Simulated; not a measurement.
Kr, 36 electrons, occupied as [Kr]. All-electron calculation, scalar-relativistic Kohn-Sham, PBE, spin-unpolarised, spherical densities, finite nucleus; Fermi nuclear charge, rms radius 4.1884 fm. Program: a radial shooting solver on a logarithmic mesh with Libxc functionals.

Local quantities along the radius. ELF = 1/(1 + alpha^2) is the electron localisation function; alpha = (tau - tau_W)/tau_unif compares the Pauli kinetic energy density with that of the uniform gas; 4 pi r^2 rho is in e/bohr; r v_xc is r times the local exchange-correlation potential (hartree bohr); s = |grad rho|/(2 (3 pi^2)^(1/3) rho^(4/3)) is the reduced gradient. tau is taken from the large components.

r (bohr)    ELF    alpha  4 pi r^2 rho   r v_xc       s
0.003137  1.000  0.02116         3.779  -0.1342  0.4887
0.004085  0.999  0.02284         5.874  -0.1592  0.4752
0.005362  0.999  0.02563         9.055  -0.1913  0.4702
0.007038  0.999  0.03009         13.57  -0.2303  0.4740
0.009165  0.999  0.03713         19.38  -0.2749  0.4867
0.01203   0.998  0.04950         26.68  -0.3269  0.5104
0.01566   0.995  0.07137         34.28  -0.3810  0.5461
0.02056   0.987   0.1163         41.04  -0.4359  0.5987
0.02677   0.957   0.2118         44.57  -0.4820  0.6652
0.03514   0.835   0.4442         43.69  -0.5153  0.7350
0.04613   0.525   0.9509         39.54  -0.5328  0.7408
0.06006   0.307    1.501         36.94  -0.5446  0.5767
0.07884   0.383    1.270         40.73  -0.6193  0.3389
0.1027    0.648   0.7369         49.34  -0.7616  0.2980
0.1347    0.785   0.5234         53.48  -0.8666  0.4146
0.1769    0.674   0.6948         45.11  -0.8794  0.5801
0.2303    0.320    1.457         32.75  -0.8216  0.5807
0.3023    0.324    1.446         30.66  -0.8855  0.2607
0.3936    0.664   0.7106         36.50   -1.096  0.2445
0.5167    0.779   0.5332         33.94   -1.181  0.4402
0.6781    0.634   0.7595         20.56   -1.075  0.7142
0.883     0.258    1.697         9.667  -0.8841  0.8669
1.159     0.284    1.587         6.154  -0.8486  0.5046
1.509     0.742   0.5904         5.546  -0.9759  0.4869
1.981     0.834   0.4455         3.882  -0.9622  0.7731
2.58      0.717   0.6288         1.841  -0.8105   1.250
3.386     0.395    1.238        0.5587  -0.5981   2.183
4.444     0.090    3.176        0.1075  -0.4623   4.333
5.787     0.008    11.10       0.01249  -0.2996   10.29

On this mesh the ELF has minima near r = 0.069, 0.26, 1.0 bohr, which separate the shells, and maxima near 0.13 (0.78), 0.52 (0.78), 2.0 (0.83).

The calculation behind this took 0.13 s of wall time on one thread of Arm Neoverse N1. The host was shared, so the time is rough.
